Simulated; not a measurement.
Species: CaCl (charge 0, doublet). SMILES: [Cl][Ca]
Geometry: optimised at B3LYP-D3(BJ)/def2-TZVP.

Quantity: vertical ionisation energy (to the singlet state of charge +1; each state is the SCF solution reached for its spin), in eV. Frozen core in correlated methods unless marked; unrestricted references for open shells; no spin-orbit coupling. The frozen core is the preceding noble-gas configuration, with the filled d and f shells of earlier blocks. The outer core of K, Ca and their heavier congeners is not correlated, a term that matters for these elements. No relativistic terms. CBS(X,Y): correlation extrapolated as X^-3; Hartree-Fock from the larger set. The bracket is a focal-point correction in the basis named.

```
level                                                          program  vertical ionisation energy (eV)
-------------------------------------------------------------  -------  -------------------------------
HF/def2-QZVPPD                                                 unnamed                             5.77
PBE0/def2-TZVPD                                                unnamed                             6.05
wB97M-V/def2-TZVPD                                             unnamed                                …
B2PLYP/def2-TZVPD                                              unnamed                                …
RI-MP2/def2-TZVPPD                                             unnamed                             5.82
SCS-MP2/def2-SVPD                                              unnamed                             5.80
SCS-MP2/def2-TZVPPD                                            unnamed                             5.81
CCSD/def2-SVPD                                                 unnamed                                …
RI-MP2/CBS(def2-TZVPPD,def2-QZVPPD)+[CCSD(T)-MP2]/def2-TZVPPD  unnamed                             5.82
```

### Question
Some entries are withheld; supply them.

### Answer

- wB97M-V/def2-TZVPD, vertical ionisation energy (eV): 5.93
- B2PLYP/def2-TZVPD, vertical ionisation energy (eV): 5.99
- CCSD/def2-SVPD, vertical ionisation energy (eV): 5.83
